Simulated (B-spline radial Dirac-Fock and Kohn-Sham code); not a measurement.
**Form factor and incoherent scattering function of Ds**

System: atomic darmstadtium, configuration [Rn] 5f14 6d8 7s1 7p1 (not the ground configuration).

These are calculated numbers from a radial atomic solver; the model is Dirac-Fock densities. f₀ is the Fourier transform of the spherical electron density, S the Waller-Hartree incoherent function, and s = sin θ/λ. The electron scattering factor follows from the Mott-Bethe formula f_e = 0.023934 Å⁻¹·(Z − f₀)/s².

| s (Å⁻¹) | f₀ | S | f_e (Å) |
| --- | --- | --- | --- |
| 0 | 110.000 | 0.000 | – |
| 0.05 | 108.378 | 1.958 | 15.527 |
| 0.1 | 104.500 | 5.611 | 13.164 |
| 0.15 | 99.606 | 9.297 | 11.056 |
| 0.2 | 94.362 | 12.687 | 9.357 |
| 0.25 | 89.159 | 15.876 | 7.981 |
| 0.3 | 84.203 | 18.931 | 6.860 |
| 0.35 | 79.571 | 21.832 | 5.945 |
| 0.4 | 75.281 | 24.569 | 5.194 |
| 0.45 | 71.321 | 27.158 | 4.572 |
| 0.5 | 67.673 | 29.615 | 4.052 |
| 0.6 | 61.218 | 34.149 | 3.243 |
| 0.7 | 55.741 | 38.215 | 2.650 |
| 0.8 | 51.085 | 41.921 | 2.203 |
| 0.9 | 47.117 | 45.356 | 1.858 |
| 1 | 43.722 | 48.552 | 1.586 |
| 1.1 | 40.795 | 51.524 | 1.369 |
| 1.2 | 38.242 | 54.301 | 1.193 |
| 1.4 | 33.942 | 59.378 | 0.929 |
| 1.6 | 30.326 | 63.824 | 0.745 |
| 1.8 | 27.127 | 67.563 | 0.612 |
| 2 | 24.259 | 70.653 | 0.513 |
| 2.5 | 18.617 | 76.650 | 0.350 |
| 3 | 15.162 | 81.556 | 0.252 |
| 3.5 | 13.153 | 85.797 | 0.189 |
| 4 | 11.729 | 89.309 | 0.147 |
| 5 | 9.219 | 94.312 | 0.096 |
| 6 | 7.166 | 97.616 | 0.068 |

f₀ starts at the number of electrons, 110, and has fallen to half at s ≈ 0.72 Å⁻¹. The sum of ⟨r²⟩ over the electrons is 95.16 bohr². It fixes the forward electron scattering factor, f_e(0) = (a₀/3)Σ⟨r²⟩ = 16.785 Å.
